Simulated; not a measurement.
Pulling on the Se1–Se2 bond in Se2 (multiplicity 3 held). Energies count from the point at 2.188 Å.


R- and RO- levels are restricted; in cc, def2 and unpolarised 6-31G sets they are followed outwards from rest. U- levels take the lowest unrestricted solution at each point, which mixes spins at long bonds. Active spaces are followed from rest. Curves can end on different states.

Correlated levels freeze the cores. Filled d and f shells under p-block atoms count as core.

Programs: an electronic-structure code.

```
level                                   energy at R = 8.753 Å (kcal/mol)
--------------------------------------  --------------------------------
U-HF/cc-pVDZ                                                       40.32
U-SCS-MP2/cc-pVDZ                                                  75.56
U-CCSD/cc-pVDZ                                                       ___
RO-CCSDT/cc-pVDZ                                                   68.39
CASSCF(12,8)/cc-pVDZ                                                 ___
SC-NEVPT2 on CASSCF(12,8)/cc-pVDZ                                  68.71
FIC-NEVPT4(SD) on CASSCF(12,8)/cc-pVDZ                             67.04
FIC-MRCISD on CASSCF(12,8)/cc-pVDZ                                 65.63
FIC-MRCISD+Q on CASSCF(12,8)/cc-pVDZ                               66.53
```

**Question.** Fill in the missing entries.

**Answer.** 
- U-CCSD/cc-pVDZ, energy at R = 8.753 Å (kcal/mol): 72.15
- CASSCF(12,8)/cc-pVDZ, energy at R = 8.753 Å (kcal/mol): 58.26

Doubts at one or more of the structures used: a spin-contaminated determinant (U-HF/cc-pVDZ, U-SCS-MP2/cc-pVDZ, U-CCSD/cc-pVDZ); the program's own flag: large difference (U-CCSD/cc-pVDZ); T1 above 0.05 (RO-CCSDT/cc-pVDZ); other coupled-cluster roots lie near (RO-CCSDT/cc-pVDZ); a restricted determinant that unrestricted orbitals would lower (RO-CCSDT/cc-pVDZ).
